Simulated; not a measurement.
```yaml
crystal:
  periodic: [false, false, false]
  atoms:
    - {symbol: C, position_ang: [-1.099543, 1.162917, -0.058174]}
    - {symbol: Si, position_ang: [-0.289867, -0.549439, -0.125453]}
    - {symbol: C, position_ang: [1.119063, -0.972552, 0.341058]}
    - {symbol: I, position_ang: [-0.768484, -1.222468, -2.439585]}
    - {symbol: H, position_ang: [-0.125311, 1.750708, -0.721652]}
    - {symbol: H, position_ang: [-0.842599, 1.737293, 0.831198]}
    - {symbol: H, position_ang: [-1.809156, 1.406143, -0.396324]}
    - {symbol: H, position_ang: [-1.516248, -1.296855, 0.757594]}
    - {symbol: H, position_ang: [2.123683, -0.188945, -0.269019]}
    - {symbol: H, position_ang: [1.171402, -0.610158, 1.320615]}
    - {symbol: H, position_ang: [1.635655, -2.054525, 0.168753]}
basis:
  gaussian: {orbitals: def2-SVP}
magnetization: {spin_polarized: true, initial_magnetization: 4}
hamiltonian: {xc: {name: B3LYP}}
output: {forces: true}
```

```sh
$ dft run in.yaml --threads 4 --pin off --events-out ev --progress --plain --max-ram 10444MiB
```

Shortened log:

```
Functional definition: B3LYP
1156 factors; integrals over basis functions are off by at most 1.4e-3 eV
mean field evaluation 1: about -18121.7911 eV, gradient 6.2e1 eV
mean field evaluation 2: about -17976.3868 eV, gradient 1.5e2 eV
mean field evaluation 4: about -18142.0755 eV, gradient 3.0e1 eV
mean field evaluation 8: about -18149.3435 eV, gradient 6.9e-1 eV
mean field evaluation 16: about -18149.4708 eV, gradient 5.7e-2 eV
mean field evaluation 32: about -18149.4729 eV, gradient 6.3e-3 eV
mean field -18149.47290047 eV, -666.9808269379 hartree, gradient 2.9e-7 eV, S^2 6.006293; 7 other end points of the search recorded, 0 dependent functions left out
reference -18149.47315774 eV, -666.9808363923 hartree; 31, 27 occupied and 76, 80 virtual orbitals, 1156 factors
Total energy: -18149.47315774 eV, -666.9808363923 hartree
Atom 0 at    -1.099543     1.162917    -0.058174 Å, force    22.637218    -3.828501     7.918586 eV/Å
Atom 1 at    -0.289867    -0.549439    -0.125453 Å, force    -8.707768     3.000368    -1.075936 eV/Å
Atom 2 at     1.119063    -0.972552     0.341058 Å, force     8.945899    -5.291583     1.907881 eV/Å
Atom 3 at    -0.768484    -1.222468    -2.439585 Å, force    -0.730787    -1.381256    -4.971438 eV/Å
Atom 4 at    -0.125311     1.750708    -0.721652 Å, force    -2.528162    -1.630647     1.059019 eV/Å
Atom 5 at    -0.842599     1.737293     0.831198 Å, force    -0.542329    -0.028151     0.823241 eV/Å
Atom 6 at    -1.809156     1.406143    -0.396324 Å, force   -19.152593     5.816419    -9.076146 eV/Å
Atom 7 at    -1.516248    -1.296855     0.757594 Å, force    -1.470911    -0.049306     1.254041 eV/Å
Atom 8 at     2.123683    -0.188945    -0.269019 Å, force     1.325032     0.627140    -0.424937 eV/Å
Atom 9 at     1.171402    -0.610158     1.320615 Å, force     1.228745     0.303834     2.204985 eV/Å
Atom 10 at     1.635655    -2.054525     0.168753 Å, force    -1.004344     2.461685     0.380703 eV/Å
Dipole moment:    -0.508033     0.052649    -0.095594 e Å
```

Problem. Something in this input is off. What?

Solution. The spin is set far too high for this molecule. Self-consistency was reached. The result belongs to that input, not to the molecule as meant.

B3LYP here is the variant with VWN-RPA as its local correlation; programs differ in this.
